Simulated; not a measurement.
Results of a calculation; reference values are marked as such.
Cm2+, configuration [Rn] 5f7 7p1 (not the ground configuration).

Level of theory: Dirac Kohn-Sham, PBE, spin-unpolarised, spherical densities, point nucleus; open shells are shared between the two j in proportion to 2j + 1 (a radial shooting solver on a logarithmic mesh with Libxc functionals).

Energy parts (eV):
part                       energy
total                  -853498.45
kinetic                1074939.37
electron-nucleus      -2228652.62
Hartree                 314312.25
exchange-correlation    -14097.44

Orbitals (lengths in bohr, moments of r in powers of bohr; r(max) is where P^2 peaks):
orbital,occ.,eigenvalue (eV),<r>,r(max),small-component weight
1s1/2,2,-128659.7,0.01278,0.007484,1.41e-01
2s1/2,2,-24439.04,0.05281,0.04538,3.36e-02
2p1/2,2,-23587.72,0.04253,0.03200,3.37e-02
2p3/2,4,-18843.10,0.05334,0.04148,2.79e-02
3s1/2,2,-6267.813,0.1378,0.1284,1.16e-02
3p1/2,2,-5882.817,0.1292,0.1186,1.15e-02
3p3/2,4,-4777.178,0.1486,0.1373,9.84e-03
3d3/2,4,-4182.014,0.1278,0.1053,9.74e-03
3d5/2,6,-3963.566,0.1334,0.1102,9.33e-03
4s1/2,2,-1651.626,0.2984,0.2853,4.28e-03
4p1/2,2,-1476.365,0.2961,0.2809,4.17e-03
4p3/2,4,-1181.921,0.3337,0.3167,3.52e-03
4d3/2,4,-907.4182,0.3287,0.3038,3.30e-03
4d5/2,6,-854.1437,0.3397,0.3139,3.15e-03
4f5/2,6,-492.7330,0.3250,0.2643,2.81e-03
4f7/2,8,-478.3493,0.3303,0.2686,2.75e-03
5s1/2,2,-389.2140,0.6136,0.5860,1.43e-03
5p1/2,2,-319.1002,0.6352,0.6006,1.33e-03
5p3/2,4,-245.8066,0.7149,0.6732,1.10e-03
5d3/2,4,-143.8245,0.7897,0.7191,8.93e-04
5d5/2,6,-132.8913,0.8173,0.7422,8.41e-04
6s1/2,2,-72.6730,1.344,1.234,3.53e-04
6p1/2,2,-51.8732,1.491,1.339,2.85e-04
6p3/2,4,-39.7468,1.725,1.536,2.12e-04
5f5/2,3,-24.2421,1.192,0.9097,4.26e-04
5f7/2,4,-22.8251,1.226,0.9278,4.06e-04
7p1/2,0.333333,-13.1328,3.840,3.475,4.45e-05
7p3/2,0.666667,-11.4871,4.312,3.971,3.64e-05

The highest occupied level is 7p3/2 at -11.487 eV. Summed over all electrons, <r^2> = 69.91 bohr^2, which gives a Langevin (diamagnetic) susceptibility term of -55.4 x 10^-6 cm^3/mol. The density falls to 0.001 e/bohr^3 at r = 4.65 bohr.

Run time: the run behind this took 0.22 s of wall time on one thread (processor not recorded).
